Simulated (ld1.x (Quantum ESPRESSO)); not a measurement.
## Pseudopotential generation for Lu (Z = 71): ultrasoft, PBEsol, fully relativistic.

Input for ld1.x (Quantum ESPRESSO) 7.5:

```
&input
   title='Lu', zed=71., rel=2, dft='PBESOL', iswitch=3,
   config='[Xe] 4f13 5d2 6s2 6p0', rel_dist='average',
   nld=7, rlderiv=3.90, eminld=-3.0, emaxld=5.0, deld=0.02
 /
 &inputp
   pseudotype=3, tm=.true., lloc=-1, rcloc=1.10,
   nlcc=.false.,
   which_augfun='PSQ', rmatch_augfun_nc=.true.,
   file_pseudopw='Lu.UPF', file_wfcaegen='ae.wfc', file_wfcncgen='nc.wfc', file_beta='beta', file_chi='chi', file_wfcusgen='us.wfc'
 /
8
6S  1  0   2.00   0.00  3.25  3.50  0.0
6S  1  0   0.00   0.90  3.25  3.50  0.0
6P  2  1   0.00   0.00  2.80  3.60  0.0
6P  2  1   0.00   4.55  2.80  3.60  0.0
5D  3  2   2.00   0.00  1.85  2.30  0.0
5D  3  2   0.00   2.70  1.85  2.30  0.0
4F  4  3  13.00   0.00  0.95  1.25  0.0
4F  4  3   0.00   0.20  0.95  1.25  0.0
 &test
   configts(1)='4f13 5d2 6s2 6p0'
 /
```

Command:

```bash
ld1.x < Lu.in > Lu.out
```

Resulting log (shortened: banner, matrices, multipoles, cross overlaps and the repeated all-electron block are left out):

```
Program LD1 v.7.5
     --------------------------- All-electron run ----------------------------

     Lu
     dirac relativistic calculation

     atomic number is 71.00
     dft =PBESOL   lsd =0 sic =0 latt =0  beta=0.20 tr2=1.0E-14
     Exchange-correlation= PBESOL
                           (   1   4  10   8   0   0   0)
     mesh =1271 r(mesh) = 100.71756 a.u. xmin = -7.00 dx = 0.01250
     1 Ry =  13.60569312 eV, c = 137.03599908

     n l j   nl                  e(Ry)          e(Ha)          e(eV)
     Spin orbit split results
     1 0 0.5 1S 1( 2.00)     -4641.2822     -2320.6411    -63147.8614
     2 0 0.5 2S 1( 2.00)      -790.0789      -395.0395    -10749.5713
     2 1 0.5 2P 1( 2.00)      -754.1195      -377.0598    -10260.3191
     2 1 1.5 2P 1( 4.00)      -672.0302      -336.0151     -9143.4370
     3 0 0.5 3S 1( 2.00)      -179.5507       -89.7753     -2442.9111
     3 1 0.5 3P 1( 2.00)      -163.6521       -81.8261     -2226.6008
     3 1 1.5 3P 1( 4.00)      -146.1477       -73.0738     -1988.4402
     4 0 0.5 4S 1( 2.00)       -36.2176       -18.1088      -492.7654
     4 1 0.5 4P 1( 2.00)       -29.7454       -14.8727      -404.7063
     4 1 1.5 4P 1( 4.00)       -25.7421       -12.8711      -350.2394
     3 2 1.5 3D 1( 4.00)      -119.1639       -59.5820     -1621.3075
     3 2 2.5 3D 1( 6.00)      -115.3422       -57.6711     -1569.3103
     5 0 0.5 5S 1( 2.00)        -4.7815        -2.3908       -65.0560
     5 1 0.5 5P 1( 2.00)        -2.9495        -1.4748       -40.1304
     5 1 1.5 5P 1( 4.00)        -2.4102        -1.2051       -32.7918
     4 2 1.5 4D 1( 4.00)       -15.0990        -7.5495      -205.4319
     4 2 2.5 4D 1( 6.00)       -14.3656        -7.1828      -195.4540
     4 3 2.5 4F 1( 5.57)        -1.2975        -0.6488       -17.6540
     4 3 3.5 4F 1( 7.43)        -1.1798        -0.5899       -16.0522
     5 2 1.5 5D 1( 0.80)        -0.2278        -0.1139        -3.0995
     5 2 2.5 5D 1( 1.20)        -0.1955        -0.0978        -2.6602
     6 0 0.5 6S 1( 2.00)        -0.3700        -0.1850        -5.0338
     6 1 0.5 6P 1( 0.00)        -0.1210        -0.0605        -1.6462
     6 1 1.5 6P 1( 0.00)        -0.0929        -0.0465        -1.2642
     Averaged results
     1 0     1S 1( 2.00)     -4641.2822     -2320.6411    -63147.8614
     2 0     2S 1( 2.00)      -790.0789      -395.0395    -10749.5713
     2 1     2P 1( 6.00)      -699.3933      -349.6967     -9515.7310
     3 0     3S 1( 2.00)      -179.5507       -89.7753     -2442.9111
     3 1     3P 1( 6.00)      -151.9825       -75.9912     -2067.8271
     4 0     4S 1( 2.00)       -36.2176       -18.1088      -492.7654
     4 1     4P 1( 6.00)       -27.0765       -13.5383      -368.3950
     3 2     3D 1(10.00)      -116.8709       -58.4354     -1590.1092
     5 0     5S 1( 2.00)        -4.7815        -2.3908       -65.0560
     5 1     5P 1( 6.00)        -2.5899        -1.2950       -35.2380
     4 2     4D 1(10.00)       -14.6589        -7.3295      -199.4451
     4 3     4F 1(13.00)        -1.2303        -0.6151       -16.7387
     5 2     5D 1( 2.00)        -0.2084        -0.1042        -2.8359
     6 0     6S 1( 2.00)        -0.3700        -0.1850        -5.0338
     6 1     6P 1( 0.00)        -0.1023        -0.0511        -1.3915

     final scf error:  7.1E-15 reached in  30 iterations

     Etot =  -29152.437506 Ry,  -14576.218753 Ha, -396639.118498 eV

     Ekin =   32502.133690 Ry,   16251.066845 Ha,  442214.056829 eV
     Encl =  -72478.449436 Ry,  -36239.224718 Ha, -986119.541050 eV
     Eh   =   11418.191753 Ry,    5709.095877 Ha,  155352.413013 eV
     Exc  =    -594.313514 Ry,    -297.156757 Ha,   -8086.047290 eV

     normalization and overlap integrals

     s(1S/1S) =  1.000000  <r> =   0.0193  <r2> =    0.0005  r(max) =   0.0121
     s(2S/2S) =  1.000000  <r> =   0.0813  <r2> =    0.0079  r(max) =   0.0698
     s(2P/2P) =  1.000000  <r> =   0.0674  <r2> =    0.0056  r(max) =   0.0523
     s(2P/2P) =  1.000000  <r> =   0.0750  <r2> =    0.0069  r(max) =   0.0586
     s(3S/3S) =  1.000000  <r> =   0.2122  <r2> =    0.0516  r(max) =   0.1969
     s(3P/3P) =  1.000000  <r> =   0.2021  <r2> =    0.0476  r(max) =   0.1849
     s(3P/3P) =  1.000000  <r> =   0.2163  <r2> =    0.0543  r(max) =   0.1969
     s(4S/4S) =  1.000000  <r> =   0.4774  <r2> =    0.2576  r(max) =   0.4437
     s(4P/4P) =  1.000000  <r> =   0.4844  <r2> =    0.2674  r(max) =   0.4492
     s(4P/4P) =  1.000000  <r> =   0.5169  <r2> =    0.3042  r(max) =   0.4782
     s(3D/3D) =  1.000000  <r> =   0.1899  <r2> =    0.0424  r(max) =   0.1553
     s(3D/3D) =  1.000000  <r> =   0.1943  <r2> =    0.0442  r(max) =   0.1592
     s(5S/5S) =  1.000000  <r> =   1.1552  <r2> =    1.5023  r(max) =   1.0380
     s(5P/5P) =  1.000000  <r> =   1.2880  <r2> =    1.8862  r(max) =   1.1189
     s(5P/5P) =  1.000000  <r> =   1.3964  <r2> =    2.2203  r(max) =   1.2060
     s(4D/4D) =  1.000000  <r> =   0.5391  <r2> =    0.3375  r(max) =   0.4782
     s(4D/4D) =  1.000000  <r> =   0.5505  <r2> =    0.3518  r(max) =   0.4842
     s(4F/4F) =  1.000000  <r> =   0.6849  <r2> =    0.6064  r(max) =   0.4606
     s(4F/4F) =  1.000000  <r> =   0.6973  <r2> =    0.6310  r(max) =   0.4664
     s(5D/5D) =  1.000000  <r> =   2.4309  <r2> =    7.3604  r(max) =   1.6692
     s(5D/5D) =  1.000000  <r> =   2.5551  <r2> =    8.1729  r(max) =   1.7329
     s(6S/6S) =  1.000000  <r> =   3.4820  <r2> =   13.8189  r(max) =   2.9295
     s(6P/6P) =  1.000000  <r> =   4.7682  <r2> =   26.5059  r(max) =   3.8088
     s(6P/6P) =  1.000000  <r> =   5.2514  <r2> =   32.2293  r(max) =   4.1571

     ------------------------ End of All-electron run ------------------------

     --------------------- Generating US pseudopotential ---------------------

      Generating local potential from pseudized AE potential:
      Matching radius rcloc =   1.1000

      Local pseudo, rcloc= 1.091 Estimated cut-off energy=    20.85 Ry

     Fully relativistic calculation: |psi|^2

     Wfc 6S LC norm =  0.99996129 SC norm =  0.00003768 missing  0.00000103

     Wfc 6P LC norm =  0.99998031 SC norm =  0.00001960 missing  0.00000008

     Wfc 6P LC norm =  0.99998365 SC norm =  0.00001431 missing  0.00000204

     Wfc 5D LC norm =  0.99991240 SC norm =  0.00008759 missing  0.00000001

     Wfc 5D LC norm =  0.99992021 SC norm =  0.00007877 missing  0.00000102

     Wfc 4F LC norm =  0.99919209 SC norm =  0.00080791 missing  0.00000000

     Wfc 4F LC norm =  0.99921123 SC norm =  0.00078876 missing  0.00000000
      Wfc-us  6S rcutus= 3.534  Estimated cut-off energy=     3.79 Ry
      Wfc-us  6S rcutus= 3.534  Estimated cut-off energy=     7.37 Ry
      Wfc-us  6P rcutus= 3.623  Estimated cut-off energy=     5.64 Ry
      Wfc-us  6P rcutus= 3.623  Estimated cut-off energy=     5.53 Ry
      Wfc-us  6P rcutus= 3.623  Estimated cut-off energy=     7.67 Ry
      Wfc-us  6P rcutus= 3.623  Estimated cut-off energy=     7.21 Ry
      Wfc-us  5D rcutus= 2.310  Estimated cut-off energy=    21.34 Ry
      Wfc-us  5D rcutus= 2.310  Estimated cut-off energy=    21.26 Ry
      Wfc-us  5D rcutus= 2.310  Estimated cut-off energy=    39.42 Ry
      Wfc-us  5D rcutus= 2.310  Estimated cut-off energy=    39.03 Ry
      Wfc-us  4F rcutus= 1.237  Estimated cut-off energy=   105.06 Ry
      Wfc-us  4F rcutus= 1.237  Estimated cut-off energy=   104.91 Ry
      Wfc-us  4F rcutus= 1.237  Estimated cut-off energy=   163.08 Ry
      Wfc-us  4F rcutus= 1.237  Estimated cut-off energy=   157.67 Ry

     Q pseudized with Bessel functions
     Expected ecutrho=     658.9991 due to l1=  3   l2=  3

     ------------------- End of pseudopotential generation -------------------

     Computing logarithmic derivative in   3.88099
     Computing logarithmic derivative in   3.88099
     Computing the partial wave expansion
     R is outside the sphere for l=    0 j= 0.50
     R is outside the sphere for l=    0 j= 0.50
     R is outside the sphere for l=    1 j= 0.50
     R is outside the sphere for l=    1 j= 0.50
     R is outside the sphere for l=    1 j= 1.50
     R is outside the sphere for l=    1 j= 1.50
     R is outside the sphere for l=    2 j= 1.50
     R is outside the sphere for l=    2 j= 1.50
     R is outside the sphere for l=    2 j= 2.50
     R is outside the sphere for l=    2 j= 2.50
     R is outside the sphere for l=    3 j= 2.50
     R is outside the sphere for l=    3 j= 2.50
     R is outside the sphere for l=    3 j= 3.50
     R is outside the sphere for l=    3 j= 3.50

     ---------------------- Testing the pseudopotential ----------------------

     Lu
     dirac relativistic calculation

     atomic number is 71.00   valence charge is 17.00
     dft =PBESOL   lsd =0 sic =0 latt =0  beta=0.20 tr2=1.0E-14
     mesh =1271 r(mesh) = 100.71756 xmin = -7.00 dx = 0.01250

     n l  j  nl             e AE (Ry)       e PS (Ry)    De AE-PS (Ry)
     4 3 2.5 4F   1( 5.57)       -1.29755       -1.29754       -0.00000
     4 3 3.5 4F   1( 7.43)       -1.17981       -1.17982        0.00001
     3 2 1.5 5D   1( 0.80)       -0.22781       -0.22781       -0.00000
     3 2 2.5 5D   1( 1.20)       -0.19552       -0.19552        0.00000
     1 0 0.5 6S   1( 2.00)       -0.36998       -0.36998        0.00000
     2 1 0.5 6P   1( 0.00)       -0.12100       -0.12100       -0.00000
     2 1 1.5 6P   1( 0.00)       -0.09292       -0.09292        0.00000

     eps = 7.1E-16  iter =  8

     Etot =  -29152.437506 Ry,  -14576.218753 Ha, -396639.118498 eV
     Etotps =  -283.134585 Ry,    -141.567292 Ha,   -3852.242271 eV

     Ekin =      87.776715 Ry,      43.888358 Ha,    1194.263052 eV
     Encl =    -867.826340 Ry,    -433.913170 Ha,  -11807.378864 eV
     Ehrt =     276.096290 Ry,     138.048145 Ha,    3756.481392 eV
     Ecxc =     -32.468837 Ry,     -16.234419 Ha,    -441.761032 eV
     Epseu=     253.287587 Ry,     126.643794 Ha,    3446.153182 eV

     ---------------------- End of pseudopotential test ----------------------
```

The ghost test of this file was not conclusive. Its overlap operator is not positive definite in a basis up to 400 Ry (lowest eigenvalue s -1.81, p1/2 -0.32, p3/2 -0.33, d3/2 -0.43, d5/2 -0.34), so the file is unfit for use: the generalised eigenproblem breaks down once the basis is large enough, and its test numbers describe a broken file.

Generation and configuration tests took about 4.2 s on one core of a shared server CPU.

Transferability test of the new file with ld1.x, input:

```
&input
   title='Lu', zed=71., rel=2, dft='PBESOL', iswitch=2,
   config='[Xe] 4f13 5d2 6s2 6p0', rel_dist='average'
 /
 &test
   file_pseudo='Lu.UPF', nconf=8,
   configts(1)='4f13 5d2 6s2 6p0',
   configts(2)='4f14 5d1 6s2 6p0',
   configts(3)='4f14 5d1 6s1 6p0',
   configts(4)='4f14 5d1 6s0 6p0',
   configts(5)='4f13 5d2 6s1 6p0',
   configts(6)='4f14 5d2 6s0 6p0',
   configts(7)='4f14 5d0 6s0 6p0',
   configts(8)='4f14 5d2 6s1 6p0'
 /
```

```bash
ld1.x < Lu.test.in > Lu.test.out
```

Pseudopotential blocks of its output, shortened (energy terms left out):

```
     ---------------------- Testing the pseudopotential ----------------------

     n l  j  nl             e AE (Ry)       e PS (Ry)    De AE-PS (Ry)
     4 3 2.5 4F   1( 5.57)       -1.29755       -1.29754       -0.00000
     4 3 3.5 4F   1( 7.43)       -1.17981       -1.17982        0.00001
     3 2 1.5 5D   1( 0.80)       -0.22781       -0.22781       -0.00000
     3 2 2.5 5D   1( 1.20)       -0.19552       -0.19552        0.00000
     1 0 0.5 6S   1( 2.00)       -0.36998       -0.36998        0.00000
     2 1 0.5 6P   1( 0.00)       -0.12100       -0.12100       -0.00000
     2 1 1.5 6P   1( 0.00)       -0.09292       -0.09292        0.00000

     eps = 1.6E-15  iter =  8

     Etot =  -29152.437506 Ry,  -14576.218753 Ha, -396639.118498 eV
     Etotps =  -283.134585 Ry,    -141.567292 Ha,   -3852.242270 eV

     ---------------------- End of pseudopotential test ----------------------
```

The test run then stopped with an error in chargeps: “negative rho”.
